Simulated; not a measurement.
Reactions of `CN(C)[SiH2]O`.

Calculated with an electronic-structure code (gas phase, PBE0-D4/def2-TZVP geometries, no zero-point term in ΔE). CCSD(T)/CBS adds triple-zeta CCSD(T) − MP2 to the extrapolated MP2 energy (def2 sets, frozen cores). This one scheme is used for every species, atoms too. For atomizations the MP2-based limit and the directly extrapolated one differ by several kJ/mol either way, and by 10 to 25 for some Ge, Se and Sn compounds, so smaller differences from it don't rank the levels. No spin–orbit coupling; open shells (•) take unrestricted orbitals. Spin–orbit coupling would lower the free atoms: a little for C, F, O, Si. Each species was taken in one conformer, which may not be the lowest.

```csv
reaction,CCSD/CBS(def2) (kJ/mol),CCSD(T)/CBS(def2) (kJ/mol)
`CN(C)[SiH2]O` → H₂ + `CN(C)[Si]O`,151,146
`CN(C)[SiH2]O` + `[SiH3]`• → `CN(C)[SiH]O`• + SiH₄,12,10
`CN(C)[SiH2]O` + H₂ → `CN(C)[SiH3]` + H₂O,86,89
`CN(C)[SiH2]O` + `OBF` → `O[SiH2]OBF` + `CNC`,-43,-39
`CN(C)[SiH2]O` + F• → `CN(C)[SiH]O`• + H–F,-171,-179
`CN(C)[SiH2]O` → 2 C• + 9 H• + N• + O• + Si•,5110,5175
`CN(C)[SiH2]O` + H₂S → `CN(C)[SiH2]S` + H₂O,37,34
`CN(C)[SiH2]O` + `F[C](F)F`• → `CN(C)[SiH]O`• + `FC(F)F`,-59,-62
`CN(C)[SiH2]O` → H₂O + `CN(C)[SiH]`,252,249
`CN(C)[SiH2]O` + H• → `CN(C)[SiH]O`• + H₂,-43,-43
```

Largest T1 diagnostic: 0.015, for `CN(C)[SiH]`.

Wall-clock times of runs on species here (2 to 14 atoms): PBE0-D4/def2-TZVP relaxation (17 runs), 0.15 to 71 s each on 2 to 4 threads, plus one NVIDIA H100 GPU for one of the runs; PBE0-D4/def2-TZVP vibrational analysis (15 runs), 0.15 s to 4 min each on 2 to 4 threads. They ran on various AMD EPYC, Arm Neoverse and Intel Xeon processors (where recorded). Some hosts and some GPUs were shared, and the program was a development build.
